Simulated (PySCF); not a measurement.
A calculated (B97-3, PySCF 2.14, ANO-RCC-VTZP, scalar relativity by spin-free X2C-1e) atom or ion has these occupied shells.

```csv
shell,electrons,orbital energy (eV),"rms radius, mean of both spins (bohr)"
1s α,1,-115623.7,0.0153
1s β,1,-115623.7,0.0153
2s α,1,-21672.7,0.0619
2s β,1,-21672.7,0.0619
2p α,3,-18163.7,0.0583
2p β,3,-18163.7,0.0583
3s α,1,-5503.4,0.158
3s β,1,-5503.0,0.158
3p α,3,-4520.6,0.163
3p β,3,-4520.2,0.163
3d α,5,-3601.7,0.150
3d β,5,-3601.4,0.150
4s α,1,-1420.8,0.340
4s β,1,-1420.6,0.340
4p α,3,-1096.2,0.366
4p β,3,-1095.9,0.366
4d α,5,-749.56,0.384
4d β,5,-749.29,0.384
4f α,7,-390.46,0.384
4f β,7,-389.96,0.384
5s α,1,-326.57,0.708
5s β,1,-325.31,0.708
5p α,3,-225.12,0.795
5p β,3,-223.39,0.795
5d α,5,-112.56,0.946
5d β,5,-109.96,0.946
6s α,1,-61.452,1.58
6s β,1,-59.080,1.58
6p α,3,-36.528,1.94
6p β,3,-34.699,1.94
5f α,4,-15.742,1.68
```

(1) Name the element and its charge.

Results:

(1) U²⁺ (uranium, charge +2), in [Rn] 5f4, one real determinant.
